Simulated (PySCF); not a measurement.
Isomers of C7H12SSi, one GFN2-xTB conformer each. Single-point energies are computed at PBE0/pcSseg-1 (PySCF, gas phase, no added dispersion term), electronic only.

Question: Rank them by PBE0/pcSseg-1 energy, lowest first (kcal/mol).
A. `[CH2:1]=[CH:2][C@@H:3]([CH2:4][SH:5])[C:6]1=[CH:7][SiH2:8][CH2:9]1` with C1–C2–C3–C4 123°, C2–C3–C4–S5 -176°, C3–C4–S5–H -60°, C2–C3–C6–C7 -73°
B. `[CH3:1][S:2][C:3]1=[CH:4][SiH2:5][C@H:6]2[CH2:7][C@@H:8]1[CH2:9]2` with C1–S2–C3–C4 2°
C. `[CH:1]#[C:2]/[C:3]([CH2:4][CH3:5])=[C:6](\[CH3:7])[S:8][SiH3:9]` with C2–C3–C4–C5 86°, C3–C6–S8–Si9 -137°
D. `[CH3:1][C:2]#[C:3][Si@@H:4]1[CH2:5][C@H:6]1[S:7][CH2:8][CH3:9]` with C5–C6–S7–C8 -88°, C6–S7–C8–C9 69°
E. `[CH2:1]=[CH:2][C@@:3]1([C:4]([CH3:5])=[S:6])[SiH2:7][C@@H:8]1[CH3:9]` with C1–C2–C3–C4 134°, C2–C3–C4–C5 -3°

Answer: B (0.0), A (21.0), C (21.3), E (29.1), D (31.7).

As drawn, the lowest has a four-membered ring and a C=C bond outside aromatic rings, which the highest lacks; the highest has a three-membered ring and a C≡C bond, which the lowest lacks. Neighbours under 2.5 kcal/mol apart (C=C[C@@H](CS)C1=C[SiH2]C1 and C#C/C(CC)=C(\C)S[SiH3]) can change places with a better method, another conformer or zero-point energy. GFN2-xTB itself gives, in the same order: 0.0, 31.9, 7.3, 29.1, 53.4. Both levels put the same isomer lowest; measured from each level's own lowest isomer, the values differ by up to 21.7 kcal/mol (CC#C[Si@@H]1C[C@H]1SCC: 53.4 against 31.7).

Q: Which frontier levels, dipoles and rotational constants go with these structures?

A: 
```
                         SMILES  HOMO (eV, PBE0/pcSseg-1)  LUMO (eV)  dipole (D)       A, B, C (MHz)
   CSC1=C[SiH2][C@H]2C[C@@H]1C2                     -6.20      -0.09        0.53  2258, 844.0, 686.5
      C=C[C@@H](CS)C1=C[SiH2]C1                     -6.74      -0.49        1.70  1257, 884.4, 588.8
         C#C/C(CC)=C(\C)S[SiH3]                     -6.33      -0.80        1.39  1864, 705.4, 555.3
C=C[C@@]1(C(C)=S)[SiH2][C@@H]1C                     -5.91      -1.83        3.04   1381, 1090, 838.3
         CC#C[Si@@H]1C[C@H]1SCC                     -6.07      -0.26        2.69  3078, 418.0, 409.6
```

Cost: 5 timed runs behind this (PBE0/pcSseg-1 NMR shielding; inputs of 21 atoms) took 58 s to 1.9 min of wall time each (median 94 s), on one thread of Arm Neoverse N1 or Arm Neoverse V1. The hosts were shared with other jobs, which can slow a run.
